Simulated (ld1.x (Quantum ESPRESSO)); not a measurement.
**Scattering properties, TM potential for polonium (Po)**

Po, norm-conserving Troullier–Martins (Kleinman–Bylander form), made with ld1.x (Quantum ESPRESSO) 7.5 (LDA (PZ), scalar-relativistic). Core [Xe] 4f14 5d10, reference 6s2 6p1 (charge +3). Waves: 6s (bound): rc 1.85 bohr; 6d channel at 0.2 Ry: rc 2.25 bohr; 6p (bound): rc 2.20 bohr. Local part: the p channel. Core correction: none.

The phase is arctan(r·u′/u) with u = r·R(r), unwrapped; energies in Ry, scanned from -5 to 5 Ry. A pole is an energy at which the radial function vanishes at the test radius. The pseudo phase is shifted by a multiple of π to meet the all-electron one at the reference energy, and phase errors are pseudo minus all-electron; the curves can meet again beyond the range given. Levels narrower than the energy grid can be missing from the lists of poles.

**Question.** For each channel, where are the poles, and over which energies does the pseudopotential scatter like the atom?

**Answer.**

```tsv
channel	radius (bohr)	reference energy (Ry)	poles, all-electron	poles, pseudo	unbroken range about the reference energy with phases within 0.05 rad	phase error 1 Ry above the reference energy (rad)
s	2.46	-3.24	-2.02	-2.04, 4.11	below 0.3	-0.002
p	2.46	-2.23	-0.02	-0.12	below 1.8	-0.004
d	2.46	0.20	-4.46, 3.11	2.59	-0.5 to 3.2	-0.013
```

Phases in the d channel:

```
E (Ry)  all-electron  pseudo
 -5.00         1.203  -1.798
 -4.74         0.688  -1.807
 -4.48        -1.549  -1.817
 -4.22        -1.702  -1.828
 -3.96        -1.753  -1.841
 -3.70        -1.785  -1.855
 -3.44        -1.812  -1.872
 -3.18        -1.837  -1.891
 -2.92        -1.863  -1.915
 -2.66        -1.893  -1.943
 -2.40        -1.928  -1.978
 -2.14        -1.971  -2.022
 -1.88        -2.027  -2.079
 -1.62        -2.102  -2.158
 -1.36        -2.209  -2.269
 -1.10        -2.371  -2.436
 -0.84        -2.627  -2.693
 -0.58        -3.016  -3.069
 -0.32        -3.485  -3.509
 -0.06        -3.872  -3.877
  0.20        -4.126  -4.126
  0.46        -4.287  -4.288
  0.72        -4.393  -4.399
  0.98        -4.468  -4.477
  1.24        -4.523  -4.536
  1.50        -4.566  -4.583
  1.76        -4.600  -4.621
  2.02        -4.629  -4.654
  2.28        -4.653  -4.682
  2.54        -4.674  -4.708
  2.80        -4.692  -4.732
  3.06        -4.710  -4.756
  3.32        -4.725  -4.779
  3.58        -4.740  -4.804
  3.84        -4.755  -4.830
  4.10        -4.769  -4.859
  4.36        -4.784  -4.893
  4.62        -4.799  -4.934
  4.88        -4.814  -4.987
```

Timing: the calculation behind this took 1.6 s of wall time on one thread (processor not recorded).
